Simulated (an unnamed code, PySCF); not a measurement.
Energy difference 2 R1 + R2 + R3 + 2 R4 → 5 P1 + P2, each structure at its B3LYP-D3(BJ)/def2-SVP stationary point, reached from a drawn start (curvature not checked).
R1: CH4 (SMILES C), charge 0, multiplicity 1.
P1: H2 (SMILES [H][H]), charge 0, multiplicity 1.
R2, H2O (SMILES O) (charge 0, multiplicity 1, Z-matrix in Å and degrees):
```
O
H 1 0.9667
H 1 0.9667 2 103.09
```
R3: HF (SMILES F), charge 0, multiplicity 1.
R4: SiH4 (SMILES [SiH4]), charge 0, multiplicity 1.
P2, C2H9FOSi2 (SMILES C[Si](C)(F)O[SiH3]) (charge 0, multiplicity 1):
```xyz
15

Si    -0.54810     0.28081    -0.20588
O      1.09701     0.14270    -0.08697
Si     2.44409    -0.64563    -0.65579
F     -0.90558     0.37305    -1.79918
C     -1.37582    -1.24805     0.46097
C     -1.07707     1.86573     0.60639
H      2.93810     0.00163    -1.90308
H      3.50202    -0.57664     0.38873
H      2.12885    -2.07713    -0.94053
H     -1.03469    -2.14399    -0.08208
H     -1.14180    -1.38700     1.52874
H     -2.47078    -1.18384     0.35627
H     -0.56890     2.72573     0.14252
H     -2.16437     2.01528     0.51167
H     -0.82307     1.85735     1.67844
```

P less R. No zero-point or thermal terms. One arrangement of each flexible species, with no search for the lowest.

Cores are frozen in the correlated methods. CBS: X⁻³ extrapolation of the correlation energy, Hartree–Fock from the larger set.

Run with the unnamed code; PySCF for the D3/D4 terms. No computed number here is a measurement.

PBE/def2-TZVPP gives -51.09 kcal/mol for the reaction energy.

Where do these levels fall relative to PBE: PBE-D3(BJ)/def2-TZVPP, r2SCAN/def2-TZVPP, B3LYP/def2-TZVPP, wB97M-V/def2-TZVPP, MP2/CBS(cc-pV(T+d)Z, cc-pV(Q+d)Z), MP2/CBS(cc-pV(T+d)Z, cc-pV(Q+d)Z) + ΔCCSD(T)/cc-pV(T+d)Z.

PBE-D3(BJ)/def2-TZVPP -3.82; r2SCAN/def2-TZVPP -10.82; B3LYP/def2-TZVPP -0.55; wB97M-V/def2-TZVPP -9.29; MP2/CBS(cc-pV(T+d)Z, cc-pV(Q+d)Z) -15.45; MP2/CBS(cc-pV(T+d)Z, cc-pV(Q+d)Z) + ΔCCSD(T)/cc-pV(T+d)Z -8.95 kcal/mol. 0 of 6 lie above PBE; the widest gap is to MP2/CBS(cc-pV(T+d)Z, cc-pV(Q+d)Z).
